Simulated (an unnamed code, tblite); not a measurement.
Cost and result up the ladder for [3.6]paracyclophane (C21H26) (47 atoms). Charge 0, multiplicity 1. Geometry: PBE-D4/def2-SVP.

The unnamed code on 2 threads of AMD EPYC 7R13 on a shared host and a share (18 GiB) of an NVIDIA H100 80GB HBM3; xTB runs through tblite. Times are rough, summed over both states, and most runs start from the orbitals of an earlier one. ωB97M-V/def2-TZVP serves as the yardstick here, not as an exact answer. The other state is a doublet.

The xTB rows come from tblite. Single mean-field runs in def2-TZVP are fitted with def2-universal-jkfit.

Raw xTB energies of ions are shifted by several eV.

| level | functions | wall time |
| --- | --- | --- |
| GFN2-xTB | 110 | – |
| GFN1-xTB | 136 | – |
| PBE-D4/def2-TZVP (with forces) | 807 | 21 s |
| PBE0-D4/def2-TZVP | 807 | 22 s |
| ωB97M-V/def2-TZVP (with forces) | 807 | 70 s |

Q: Estimate what each level gives for the vertical IE (eV).

A: 
```json
{"level": "GFN2-xTB", "vertical IE (eV)": "12.12", "difference from ωB97M-V/def2-TZVP (eV)": "4.15"}
{"level": "GFN1-xTB", "vertical IE (eV)": "13.23", "difference from ωB97M-V/def2-TZVP (eV)": "5.27"}
{"level": "PBE-D4/def2-TZVP (with forces)", "vertical IE (eV)": "7.34", "difference from ωB97M-V/def2-TZVP (eV)": "-0.62"}
{"level": "PBE0-D4/def2-TZVP", "vertical IE (eV)": "7.61", "difference from ωB97M-V/def2-TZVP (eV)": "-0.35"}
{"level": "ωB97M-V/def2-TZVP (with forces)", "vertical IE (eV)": "7.97", "difference from ωB97M-V/def2-TZVP (eV)": "0.00"}
```
